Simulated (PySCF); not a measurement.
**GeAt and its ions**

PBE; PySCF, scalar-relativistic core potentials, basis sets Ge cc-pVDZ-PP with ECP10, At cc-pVDZ-PP with ECP60. Neutral (UKS): doublet (π ↑), Re = 2.655 Å, ωe = 208 cm⁻¹, De = 3.10 eV, HOMO -4.04 eV, LUMO -3.93 eV.

GeAt⁺ (UKS): singlet (closed shell), Re = 2.527 Å, ωe = 255 cm⁻¹. The energies at the minima are -557.10943 hartree for GeAt and -556.85742 for GeAt⁺.

(1) Work out the adiabatic ionisation energy, without and with harmonic zero-point energies (1 hartree = 27.2114 eV, 1 eV = 8065.5 cm⁻¹), and the change of the bond length.

Spin–orbit coupling is left out, which matters for elements this heavy, above all for dissociation energies. States were picked by a PBE0 search and need not be the measured ground states.

Answers

(1) At PBE: 0.25201 hartree = 6.858 eV between the minima; the zero-point term (255.0 − 208.0)/2 cm⁻¹ = +0.003 eV makes it 6.860 eV. Re changes by -12.8 pm against the neutral. The electron leaves a π orbital, and the shorter bond of the ion fits an antibonding orbital, or a change in how ionic the bond is.
